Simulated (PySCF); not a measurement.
Mean polarisability (bohr³) of eight silicon and germanium compounds: PBE beside ωB97X, computed with PySCF for isolated molecules in the bases named; differences from unrounded values. The eight are the first of their class met in an unordered collection, after screening for sound electronic states; none was chosen by its value. Each molecule has one DFT geometry for both levels.

| molecule | basis | ωB97X |
|---|---|---|
| C2H4F2Si2, SMILES C#C[Si@H](F)[SiH2]F | def2-TZVP | 70.5 |
| CH₅N₃OSi, SMILES N#CO[SiH](N)N | def2-TZVP | 56.1 |
| C3H8OSi, SMILES C(=O)C[SiH2]C | def2-TZVP | 64.4 |
| CH8FNOSi2, SMILES N[SiH2][Si@@H](O)CF | def2-TZVP | 76.3 |
| CH2F4Si, SMILES F[SiH2]C(F)(F)F | def2-TZVP | 37.8 |
| C3H10ClNSi, SMILES C[C@@H](N)[Si@H](C)Cl | def2-TZVP | 80.7 |
| C₄H₇ClSi, SMILES [SiH3][C@@H]1C=C(Cl)C1 | def2-TZVP | 84.1 |
| SiH2Br2, SMILES Br[SiH2]Br | def2-TZVPD | 69.8 |

Question: Estimate the PBE values and say how PBE differs from ωB97X over the set. (Estimate from the structure and the level; the computed values follow.)

Answer: 
```
molecule                                   PBE  difference
----------------------------------------  ----  ----------
C2H4F2Si2, SMILES C#C[Si@H](F)[SiH2]F     75.1         4.6
CH₅N₃OSi, SMILES N#CO[SiH](N)N            59.4         3.4
C3H8OSi, SMILES C(=O)C[SiH2]C             67.9         3.5
CH8FNOSi2, SMILES N[SiH2][Si@@H](O)CF     81.6         5.3
CH2F4Si, SMILES F[SiH2]C(F)(F)F           40.1         2.3
C3H10ClNSi, SMILES C[C@@H](N)[Si@H](C)Cl  85.3         4.7
C₄H₇ClSi, SMILES [SiH3][C@@H]1C=C(Cl)C1   88.7         4.6
SiH2Br2, SMILES Br[SiH2]Br                73.4         3.6
```
PBE lies below ωB97X in 0 and above it in 8 of the eight; the mean signed difference is 4.0 and the largest 5.3 bohr³.
